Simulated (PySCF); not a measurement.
# A survey of ¹⁹F NMR shifts

All values are calculated (PySCF): coordinates at the GFN2-xTB level, σ from GIAO-PBE0/pcSseg-1. Relativity neglected, no solvent, one averaged value for each set of equivalent atoms, one conformer.

Shieldings were converted by a linear fit to measured shifts: ¹⁹F: δ = 146.13 − 0.903σ +14.6 on sp3 carbon (rms 6.0 ppm, 223 shifts, 7.0 ppm with the 5 outliers that the fit left out vs CFCl3, solution or neat liquid). Occasional misses reach two or three times the rms, and more in compound classes unlike the fitted ones.

Task: Give the ¹⁹F shifts of `FCC[C@@H]1CCOC1`, `C/C(F)=C1C=C/1F`.

Result: 
```
                                      compound                environment  δ (ppm)
                               FCC[C@@H]1CCOC1  fluorine on an sp3 carbon   -223.6
[CH3:1]/[C:2]([F:3])=[C:4]1[CH:5]=[C:6]/1[F:7]       F7: vinylic fluorine   -121.1
[CH3:1]/[C:2]([F:3])=[C:4]1[CH:5]=[C:6]/1[F:7]       F3: vinylic fluorine   -162.0
```

Task: Order these by ¹⁹F shift, lowest first.
A. CCC[C@H](C)C(=O)F
B. N#CCC[C@@H](F)[SiH3]
C. F/C(=C/[SiH3])[SiH2]P
D. C[C@@H]1O[S@@](=O)O[C@@H]1OC(F)(F)F

Result: B (-222.6 ppm, fluorine on an sp3 carbon), D (-58.1 ppm, fluorine of an OCF3 group), C (-35.0 ppm, vinylic fluorine), A (11.1 ppm, fluorine bonded to C).

Timing: 6 timed runs behind this (PBE0/pcSseg-1 NMR shielding; inputs of 11 to 19 atoms) needed 17 to 81 s of wall time each (median 38 s), on one thread of various Arm Neoverse and Intel Xeon processors (where recorded). Some hosts were shared, so the times are rough.
